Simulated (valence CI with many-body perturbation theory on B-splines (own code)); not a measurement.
## Valence orbitals of Ac75+

Method: valence CI with perturbative core correlation (CI+MBPT): four valence electrons over a frozen Dirac-Fock core [Ne], a basis of 11 s, 11 p, 9 d, 7 f, 5 g, 2 h, 1 i functions for each j, with the one-electron correlation potential Σ1, the two-electron term Σ2, the three-electron term Σ3, Breit, model QED; selected CI, second order for the rest (own B-spline code, finite nucleus).

The last digits are not significant, and no measured levels were compared; by estimate large intervals hold to a few tenths of a per cent, small ones and those within an open d or f shell to about a per cent.

These are the spectroscopic orbitals of the CI (the correlating ones are not listed), shaped by the core and the other valence electrons. h is the expectation value of the core's Dirac-Fock operator, without the valence repulsion; Σ1 is computed up to l = 3 at one energy for each symmetry, that of its lowest orbital but kept below the first core excitation, so for empty shells it is not the orbital's own correlation shift; Breit and QED include the response of the core.

```csv
Orbital,h (hartree),Σ1 (cm⁻¹),Breit (cm⁻¹),QED (cm⁻¹),⟨r⟩ (bohr)
3s1/2,-412.31,-8251,95550,84160,0.1442
4s1/2,-222.92,-2787,36652,33617,0.2689
5s1/2,-139.13,-1281,17345,16422,0.4339
6s1/2,-94.961,-699,9666,9230,0.6381
3p1/2,-404.31,-10989,161057,11397,0.1344
4p1/2,-219.62,-3659,61918,4544,0.2610
5p1/2,-137.48,-1691,29410,2243,0.4272
6p1/2,-94.027,-926,16448,1268,0.6327
3p3/2,-370.43,-8301,77964,15612,0.1485
4p3/2,-205.75,-2958,30792,6365,0.2799
5p3/2,-130.53,-1407,17326,3189,0.4510
6p3/2,-90.062,-784,9824,1821,0.6612
3d3/2,-361.64,-10825,69624,-1453,0.1261
4d3/2,-202.39,-3135,25696,-328,0.2594
5d3/2,-128.88,-1411,12283,-114,0.4321
3d5/2,-354.21,-8753,33110,2265,0.1303
4d5/2,-199.2,-2513,11916,1173,0.2646
5d5/2,-127.24,-1134,5914,640,0.4384
4f5/2,-197.47,-2557,2634,-464,0.2293
5f5/2,-126.38,-1249,1806,-238,0.4042
4f7/2,-196.08,-2332,879,287,0.2319
5f7/2,-125.66,-1129,595,146,0.4072
5g7/2,-125.5,,61.9,-124,0.3571
5g9/2,-125.08,,15.7,95.0,0.3590
```

Among the shells of the start configuration 3s2 3p2, Σ1 is largest in size for 3p1/2, where it is 0.012 % of h.

Lowest root of each symmetry, sizes in configuration state functions:

| J | Parity | Roots | Reference | Variational | Second order | Change by selected CI (cm⁻¹) | Change by second order (cm⁻¹) |
| --- | --- | --- | --- | --- | --- | --- | --- |
| 0 | even | 8 | 39 | 16301 | 31441 | -15850 | 0 |
| 1 | even | 11 | 69 | 39781 | 83042 | -13520 | -4 |
| 2 | even | 16 | 97 | 39997 | 176115 | -14480 | -37 |
| 3 | even | 10 | 70 | 39994 | 103781 | -18361 | -36 |
| 4 | even | 6 | 51 | 39998 | 145098 | -16491 | -41 |
| 5 | even | 2 | 19 | 23053 | 75315 | -15447 | -15 |
| 0 | odd | 5 | 28 | 14169 | 23401 | -12773 | -2 |
| 1 | odd | 10 | 72 | 38692 | 59226 | -16249 | -3 |
| 2 | odd | 11 | 83 | 39997 | 95786 | -13467 | -17 |
| 3 | odd | 7 | 67 | 40000 | 104050 | -20022 | -24 |
| 4 | odd | 2 | 41 | 30090 | 89138 | -16406 | -9 |
| 5 | odd | 1 | 19 | 20547 | 77958 | -22880 | -22 |

Cost: the run behind this needed 2.4 min (wall time) on one thread of Intel Xeon 6975P-C (Granite Rapids). The host was shared with other jobs.
